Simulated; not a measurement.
The numbers below are computed, except where a source is named.
Species: Tc3+. Configuration: [Ar] 3d10 4s1 4p6 4d4 4f1 (not the ground configuration).

Level of theory: scalar-relativistic Kohn-Sham, B86b exchange with PBE correlation, spin-polarised, spherical densities, point nucleus; open shells are filled with parallel spins first (spin-orbit coupling, left out, can overturn this in heavy ions) (a radial shooting solver on a logarithmic mesh with Libxc functionals).

Energy parts (Ry):
total: -8561.88047
kinetic: 8841.08969
electron-nucleus: -20516.51888
Hartree: 3368.83555
exchange-correlation: -255.28683

Orbitals (lengths in bohr, moments of r in powers of bohr; r(90%) holds 90 % of the orbital's charge):
| orbital | occ. | eigenvalue (Ry) | r(90%) |
|---|---|---|---|
| 1s up | 1 | -1537.234 | 0.0614 |
| 1s down | 1 | -1537.217 | 0.0614 |
| 2s up | 1 | -222.0188 | 0.231 |
| 2s down | 1 | -221.9565 | 0.231 |
| 2p up | 3 | -199.0279 | 0.212 |
| 2p down | 3 | -198.9777 | 0.212 |
| 3s up | 1 | -41.23175 | 0.613 |
| 3s down | 1 | -41.18497 | 0.612 |
| 3p up | 3 | -33.68599 | 0.628 |
| 3p down | 3 | -33.63457 | 0.627 |
| 3d up | 5 | -21.48344 | 0.636 |
| 3d down | 5 | -21.41462 | 0.634 |
| 4s up | 1 | -8.38931 | 1.50 |
| 4s down | 0 | -8.03159 | 1.50 |
| 4p up | 3 | -6.27384 | 1.66 |
| 4p down | 3 | -5.90697 | 1.67 |
| 4d up | 4 | -3.20014 | 2.17 |
| 4d down | 0 | -2.84705 | 2.22 |
| 4f up | 1 | -0.95125 | 5.21 |
| 5s up | 0 | -2.34740 | 3.54 |
| 5s down | 0 | -2.11924 | 3.57 |
| 5p up | 0 | -1.82661 | 4.10 |
| 5d up | 0 | -1.14122 | 5.57 |
| 5f up | 0 | -0.55773 | 9.72 |

The highest occupied level is 4f up at -12.942 eV. The configuration is held as typed, so some empty levels lie below it. Spin moment in Bohr magnetons: 6. The density falls to 0.001 e/bohr^3 at r = 4.09 bohr. Summed over all electrons, <r^2> = 36.09 bohr^2, which gives a Langevin (diamagnetic) susceptibility term of -28.6 x 10^-6 cm^3/mol.

Timing: the run behind this needed 0.25 s (wall time) on one thread (processor not recorded).
